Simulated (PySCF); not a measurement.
Core-level binding energies of SiF2Me2

SiF2Me2, C2H6F2Si.
Structure used (PBE0-D3(BJ)/def2-SVP), in Å, numbered top down from 1:
```
atom  x, y, z in Å
Si1    0.5206   -0.0127    0.4080
F2     0.4823   -0.0152    2.0303
F3     2.0949   -0.0267    0.0163
C4    -0.2383    1.5589   -0.2038
H5    -1.2953    1.6240    0.0973
H6    -0.1909    1.6158   -1.3022
H7     0.2889    2.4330    0.2073
C8    -0.2661   -1.5690   -0.2084
H9    -0.2535   -1.6068   -1.3086
H10   -1.3136   -1.6339    0.1242
H11    0.2689   -2.4528    0.1706
```

Computed, not measured: delta-SCF UKS SCAN, pcX-2 on the ionised atom, pcseg-1 elsewhere, spin-free X2C (PySCF). Vertical ΔSCF values, vacuum level as zero.

Question: Give the core binding energies atom by atom.

Answer: 
```tsv
atom(s)	bonded to	level	binding energy (eV)	2p1/2 (eV)	count
Si1	2 F and 2 C	Si 1s	1848.64	–	1
F2/F3	Si	F 1s	692.36	–	2
C4/C8	3 H and Si	C 1s	290.79	–	2
Si1	2 F and 2 C	Si 2p3/2	108.45	109.08	1
```

Question: Which photon energy gives electrons from F 1s of F2 (atom 2)/F3 a kinetic energy of 50 eV, and what is their de Broglie wavelength?

Answer: hν = 692.36 + 50 = 742.36 eV, recoil neglected; λ = 12.264 Å/√(E/eV) = 1.73 Å.

Question: Which effective nuclear charge Zeff reproduces each element's mean 1s value in the hydrogen-like formula E = 13.606 eV × Zeff²?

Answer: C (Z = 6): mean 290.8 eV, Zeff = 4.62, Z − Zeff = 1.38; F (Z = 9): mean 692.4 eV, Zeff = 7.13, Z − Zeff = 1.87; Si (Z = 14): mean 1848.6 eV, Zeff = 11.66, Z − Zeff = 2.34. Means run over the listed sites, weighted by atom count.

The first atom of each set that the bonding makes equivalent was ionised and stands for the set. The 2p values aren't plain energy differences: one relaxed spin-free 2p hole is combined with a matrix within the shell (ground-state 2p orbital-energy differences and spin–orbit coupling). 2p3/2, the mean of its two sublevels, lies a third of the splitting below the shell's mean and 2p1/2 two thirds above it; the statistical areas are 2:1. 2p1/2 minus 2p3/2 (ligand field included): Si 0.63 eV. Isolated species at its PBE0-D3(BJ)/def2-SVP geometry, gas phase.

Time: 39 s; peak memory 0.47 GiB. Hardware: one thread, AMD EPYC (x86_64), on a shared host.
